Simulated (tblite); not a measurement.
Q: What does the GFN2-xTB structure of `C1CCCN1P1(=S)CC1` look like in three dimensions?

A: 
```
atom  x, y, z in Å
S1     0.7831    2.1189   -1.3869
P2     1.1761    0.5591   -0.2833
N3     0.0030   -0.5140    0.3084
C4    -0.9104    0.0495    1.2957
C5    -2.0762    0.6492    0.4990
C6    -2.0651   -0.1199   -0.8341
C7    -0.8681   -1.0756   -0.7184
C8     2.5486    0.4140    0.8912
C9     2.6827   -0.4449   -0.3960
H10   -0.3934    0.7839    1.9163
H11   -1.2549   -0.7741    1.9298
H12   -3.0190    0.5399    1.0314
H13   -1.8974    1.7094    0.3222
H14   -1.9153    0.5678   -1.6656
H15   -2.9911   -0.6669   -1.0020
H16   -0.3212   -1.1900   -1.6567
H17   -1.1909   -2.0637   -0.3745
H18    2.4069   -0.1290    1.8147
H19    3.2276    1.2522    0.9761
H20    2.6210   -1.5152   -0.2602
H21    3.4451   -0.1340   -1.0982
```

Orientation and origin are arbitrary. Atoms count from 1 in this order. N3 (nitrogen bonded to 2 C and P) is pyramidal (angles 115.1°, 114.3° and 104.6°, sum 334.0°, 0.46 Å off the plane of its three neighbours). The 5-membered ring N3–C4–C5–C6–C7 has internal angles of 104.4° to 106.2° (sum 526°, against 540° for a flat polygon); it is puckered, 0.16 Å rms from its mean plane, widest ring torsion 38°. P2 (phosphorus bonded to 2 C, N and S) has angles from 50.7° to 125.7°. The 3-membered ring P2–C8–C9 has internal angles of 50.7° to 64.7°.

Bonds between heavy atoms (Å): S1=P2 1.951, P2–N3 1.696, N3–C4 1.458, C4–C5 1.534, C5–C6 1.539, C6–C7 1.536, P2–C8 1.812, C8–C9 1.553, P2–C9 1.814, N3–C7 1.459.

Computed geometry: GFN2-xTB, gas phase.

Point group: near Cs, missed by 0.28 Å at most; the miss may be what the optimiser left on a soft mode. Its GFN2-xTB frequencies are all real (lowest 32 cm⁻¹). One conformer, not necessarily the lowest (S1–P2–N3–C4 -67°, P2–N3–C4–C5 89°, N3–C4–C5–C6 24°, C4–C5–C6–C7 -2°, C5–C6–C7–N3 -21°). 3 starts were optimised and ended at 0.00, 1.93 and 3.73 kcal/mol (GFN2-xTB); the lowest of these is shown.
